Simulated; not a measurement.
`C=CCC[SiH3]` + `C#CO` → `C#COC[SiH3]` + `C=CC`  (substitution at a C–C bond)

Isolated molecules relaxed with PBE0-D4/def2-TZVP; ΔE leaves out vibrations. CCSD(T)/CBS is the MP2 limit (def2-TZVPP, def2-QZVPP) plus CCSD(T) − MP2 in def2-TZVPP, frozen cores. This one scheme is used for every species. Functionals use def2-TZVPP. B3LYP here is the variant with VWN-RPA as its local correlation; programs differ in this. One conformer a species, not always the lowest.

Q: Is it downhill or uphill in electronic energy at CCSD(T)/CBS, and by how much? (Estimate.)

A: the program gave: Uphill: ΔE = +52.3 kJ/mol.

Q: What do these levels give: r2SCAN-D4, PBE0-D4, B3LYP-D4, ωB97X-V, ωB97M-V, PBE, PBE0, B3LYP, MP2/def2-QZVPP, HF/CBS(def2), MP2/CBS(def2), CCSD/CBS(def2)? (Best estimate.)

A: Computed: r2SCAN-D4 45.9, PBE0-D4 51.2, B3LYP-D4 42.3, ωB97X-V 46.7, ωB97M-V 49.8, PBE 42.6, PBE0 48.0, B3LYP 36.8, MP2/def2-QZVPP 57.0, HF/CBS(def2) 38.7, MP2/CBS(def2) 57.7, CCSD/CBS(def2) 52.2 kJ/mol.

Largest T1 diagnostic among the species: 0.013.

In def2-TZVPP, CCSD(T) changes the Hartree–Fock value by +11.8 kJ/mol (the triples alone add +0.1 kJ/mol) and MP2 changes it by +17.2 kJ/mol. The D4 term adds +5.5 kJ/mol with B3LYP and +3.2 kJ/mol with PBE0; it sums over pairs of atoms, weighted by their polarisabilities, and B3LYP, whose exchange is more repulsive, gets the larger term. From PBE to PBE0 (25 % exact exchange), in def2-TZVPP and without D4, ΔE moves by +5.4 kJ/mol.

Wall times of runs on species here (5 to 15 atoms): PBE0-D4/def2-TZVPP single point (4 runs), 0.45 to 3.6 s each; r2SCAN-D4/def2-TZVPP single point (4 runs), 1 to 6 s each; PBE0-D4/def2-TZVP relaxation (4 runs), 3.5 to 52 s each; CCSD(T)/def2-TZVPP single point (4 runs), 2.7 s to 14 min each. They ran on 2 to 4 threads of Arm Neoverse V2 (where recorded). Some hosts were shared with other jobs. The program was a development build.
